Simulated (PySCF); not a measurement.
Isomers of C7H12OSi, mass 140.066 u with the commonest isotopes. Method used: PBE0/pcSseg-1 in PySCF (dipole) on a GFN2-xTB geometry, gas phase. One conformer each, none proved a minimum here; rigid rotors.

Task: Order these by dipole moment, smallest first.
A. `[CH:1](=[C:2]1[CH2:3][CH2:4]1)[C@H:5]1[CH2:6][O:7][CH2:8][SiH2:9]1` with C2–C1–C5–C6 132°, C1–C2–C3–C4 179°, C1–C5–C6–O7 159°, C5–C6–O7–C8 -53°, C6–O7–C8–Si9 41°
B. `[CH2:1]=[C:2]([CH3:3])[C@@:4]1([C:5]([CH3:6])=[O:7])[CH2:8][SiH2:9]1` with C1–C2–C4–C5 90°, C2–C4–C5–C6 -15°
C. `[CH2:1]=[C:2]([CH3:3])[C@@H:4]1[CH2:5][C@@:6]1([SiH3:7])[CH:8]=[O:9]` with C1–C2–C4–C5 -26°, C5–C6–C8–O9 31°
D. `[CH3:1]/[CH:2]=[C:3](\[SiH3:4])[CH:5]1[CH2:6][C:7](=[O:8])[CH2:9]1` with C2–C3–C5–C6 -27°, C3–C5–C6–C7 -130°, C5–C6–C7–O8 -168°, C6–C7–C9–C5 -10°, C3–C5–C9–C7 132°

Result: A (1.31 D), C (2.51 D), B (2.78 D), D (3.21 D).

Task: Order these by rotational constant B, smallest first.
A. `[CH2:1]=[C:2]([CH3:3])[C@@:4]1([C:5]([CH3:6])=[O:7])[CH2:8][SiH2:9]1` with C1–C2–C4–C5 90°, C2–C4–C5–C6 -15°
B. `[CH3:1]/[CH:2]=[C:3](\[SiH3:4])[CH:5]1[CH2:6][C:7](=[O:8])[CH2:9]1` with C2–C3–C5–C6 -27°, C3–C5–C6–C7 -130°, C5–C6–C7–O8 -168°, C6–C7–C9–C5 -10°, C3–C5–C9–C7 132°
C. `[CH:1](=[C:2]1[CH2:3][CH2:4]1)[C@H:5]1[CH2:6][O:7][CH2:8][SiH2:9]1` with C2–C1–C5–C6 132°, C1–C2–C3–C4 179°, C1–C5–C6–O7 159°, C5–C6–O7–C8 -53°, C6–O7–C8–Si9 41°
D. `[CH2:1]=[C:2]([CH3:3])[C@@H:4]1[CH2:5][C@@:6]1([SiH3:7])[CH:8]=[O:9]` with C1–C2–C4–C5 -26°, C5–C6–C8–O9 31°

Result: C (682.5 MHz), B (778.1 MHz), D (1070 MHz), A (1335 MHz).

Task: Order these by radius of gyration √(Σ m r²/M), smallest first.
A. `[CH:1](=[C:2]1[CH2:3][CH2:4]1)[C@H:5]1[CH2:6][O:7][CH2:8][SiH2:9]1` with C2–C1–C5–C6 132°, C1–C2–C3–C4 179°, C1–C5–C6–O7 159°, C5–C6–O7–C8 -53°, C6–O7–C8–Si9 41°
B. `[CH2:1]=[C:2]([CH3:3])[C@@H:4]1[CH2:5][C@@:6]1([SiH3:7])[CH:8]=[O:9]` with C1–C2–C4–C5 -26°, C5–C6–C8–O9 31°
C. `[CH3:1]/[CH:2]=[C:3](\[SiH3:4])[CH:5]1[CH2:6][C:7](=[O:8])[CH2:9]1` with C2–C3–C5–C6 -27°, C3–C5–C6–C7 -130°, C5–C6–C7–O8 -168°, C6–C7–C9–C5 -10°, C3–C5–C9–C7 132°
D. `[CH2:1]=[C:2]([CH3:3])[C@@:4]1([C:5]([CH3:6])=[O:7])[CH2:8][SiH2:9]1` with C1–C2–C4–C5 90°, C2–C4–C5–C6 -15°

Result: D (2.062 Å), B (2.179 Å), C (2.434 Å), A (2.467 Å).

```
                         SMILES  point group  Ia (u·Å²)  Ib (u·Å²)  Ic (u·Å²)      κ  μa (D)  μb (D)  μc (D)
C=C(C)[C@@H]1C[C@@]1([SiH3])C=O           C1     288.41     472.29     568.94  -0.58    1.90    1.63    0.17
       C/C=C(\[SiH3])C1CC(=O)C1           C1     205.57     649.47     804.73  -0.84    3.02    0.80    0.75
      C(=C1CC1)[C@H]1COC[SiH2]1           C1     150.69     740.46     813.57  -0.96    0.84    0.91    0.44
   C=C(C)[C@@]1(C(C)=O)C[SiH2]1           C1     310.48     378.67     502.34   0.06    2.17    1.57    0.74
```

Time and hardware: 4 timed runs behind this (PBE0/pcSseg-1 NMR shielding; inputs of 21 atoms) took 48 to 90 s of wall time each, on one thread of various Arm Neoverse processors. The hosts were shared with other jobs, which can slow a run.
